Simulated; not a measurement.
`CO[SiH2][SiH2]F`. Total charge 0; spin multiplicity 1.

```
atom   x (Å)   y (Å)   z (Å)
  C1   1.678  -1.053   0.180
  O2   1.150  -0.312  -0.898
 Si3   0.126   0.957  -0.682
 Si4  -1.928   0.293   0.259
  F5  -1.672  -0.361   1.709
  H6   0.886  -1.533   0.767
  H7   2.269  -0.418   0.849
  H8   2.327  -1.829  -0.228
  H9  -0.120   1.537  -2.027
 H10   0.746   1.993   0.198
 H11  -2.623  -0.730  -0.568
 H12  -2.839   1.456   0.440
```

Question: List the harmonic frequencies (cm⁻¹, unscaled) at PBE0-D4/def2-TZVP. (An estimate is asked.)

Answer: The calculation gave: 41, 64, 88, 141, 180, 235, 397, 446, 552, 728, 740, 777, 837, 843, 900, 920, 951, 1148, 1183, 1213, 1484, 1494, 1498, 2181, 2206, 2218, 2231, 3016, 3077, 3127.

Question: Is this a minimum?

Answer: Yes, all 30 modes are real.

Question: Give the ideal-gas thermochemistry at 298.15 K and 1 bar (rigid rotor, harmonic oscillator; point group C1, symmetry number 1).

Answer: Zero-point energy 208.9 kJ/mol; H(298) − E = 233.4 kJ/mol; entropy 384.6 J/(mol·K), of which translation 167.5, rotation 115.9, vibration 101.2; G(298) − E = 118.8 kJ/mol. Modes under 100 cm⁻¹ are hindered rotations or soft bends, so the harmonic entropy is rough.

Question: Rotational constants (cm⁻¹)?

Answer: 0.1511, 0.06099, 0.04742.

Wall times of runs on this molecule (12 atoms): PBE0-D4/def2-TZVP relaxation, 36 s; PBE0-D4/def2-TZVP vibrational analysis, 2.1 min. They ran on 4 threads of Intel Xeon 6975P-C. The hosts were shared, so the times are rough. The program was a development build.
